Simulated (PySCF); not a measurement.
**How methods differ on the ionisation energy of Lr⁷¹⁺**

Lr⁷¹⁺ [Ar] 3d10 4s2 4p2 [4p1/2^2, M_J = 0] → Lr⁷²⁺ [Ar] 3d10 4s2 4p1 [4p1/2^1, M_J = 1/2], as a difference of total energies. Calculation: PySCF 2.14, in an even-tempered Gaussian basis (15 s from 15 bohr⁻², ratio 2.8; 14 p from 19 bohr⁻², ratio 2.8; 8 d from 34 bohr⁻², ratio 2.8; 4 f from 77 bohr⁻², ratio 3); the two-component X2C-1e Hamiltonian. Correlated levels: [Ne] frozen; the 66 highest virtual spinors dropped. "Screened" scales the spin-orbit matrix elements by Boettger's factors to mimic the two-electron term; Breit and QED terms are absent.

```json
{"method": "GHF (spin-free)", "ionisation energy (eV)": "5486.4"}
{"method": "GMP2 (spin-free)", "ionisation energy (eV)": "5487.5"}
{"method": "GHF (screened spin-orbit)", "ionisation energy (eV)": "5906.5"}
{"method": "GMP2 (screened spin-orbit)", "ionisation energy (eV)": "5908.1"}
```

Breit and QED terms and the two-electron picture change are absent.

The spin-free rows relax to the high-spin LS determinant and lack the spin-orbit shift.

The labels give the starting determinants; with spin-orbit coupling the two ends relaxed to ⟨J²⟩ = 0.00, ⟨L²⟩ = 1.51, ⟨S²⟩ = 1.51 and ⟨J²⟩ = 0.75, ⟨L²⟩ = 2.24, ⟨S²⟩ = 0.99.

For comparison: 5920 ± 60 eV (theoretical estimate listed by NIST; NIST Atomic Spectra Database, ionization energies).
